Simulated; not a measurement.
Species: Cn II. Configuration: [Hg] 5f14 6p5 6d10 7s2 (not the ground configuration).

All-electron calculation, scalar-relativistic Kohn-Sham, LDA (Slater exchange, Perdew-Wang correlation), spin-unpolarised, spherical densities, point nucleus. Program: a radial shooting solver on a logarithmic mesh with Libxc functionals.

Energy parts (eV):
total: -1280151.76
kinetic: 1728003.59
electron-nucleus: -3443789.45
Hartree: 453648.25
exchange-correlation: -18014.15

Orbitals (lengths in bohr, moments of r in powers of bohr; r(max) is where P^2 peaks):
orbital  occ.  eigenvalue (eV)      <r^4>    r(max)   <1/r>
1s          2        -193667.4  6.065e-08  0.005193   192.4
2s          2        -39451.28  7.389e-06   0.03403   45.19
2p          6        -29387.91  9.224e-06   0.03186   31.37
3s          2        -10568.51  0.0002648   0.09881   15.99
3p          6        -7890.920  0.0004021    0.1080   12.27
3d         10        -6316.715  0.0003248   0.08952   11.04
4s          2        -3021.629   0.004959    0.2193   6.959
4p          6        -2158.025   0.008234    0.2469   5.577
4d         10        -1559.548    0.01002    0.2497   4.987
4f         14        -1003.355   0.009111    0.2102   4.627
5s          2        -790.7928    0.07157    0.4369   3.292
5p          6        -503.4204     0.1340    0.5033   2.661
5d         10        -285.5610     0.2303    0.5539   2.270
6s          2        -151.5038      1.238    0.8660   1.495
5f         14         -86.4671     0.5653    0.6128   1.832
6p          5         -74.2272      3.246     1.056   1.140
6d         10         -19.5322      16.77     1.367  0.7827
7s          2         -19.2871      50.51     1.988  0.5604

The highest occupied level is 7s at -19.287 eV. Summed over all electrons, <r^2> = 69.63 bohr^2, which gives a Langevin (diamagnetic) susceptibility term of -55.1 x 10^-6 cm^3/mol. The density falls to 0.001 e/bohr^3 at r = 4.00 bohr.

Cost: the calculation behind this needed 0.27 s of wall time on one thread (processor not recorded).
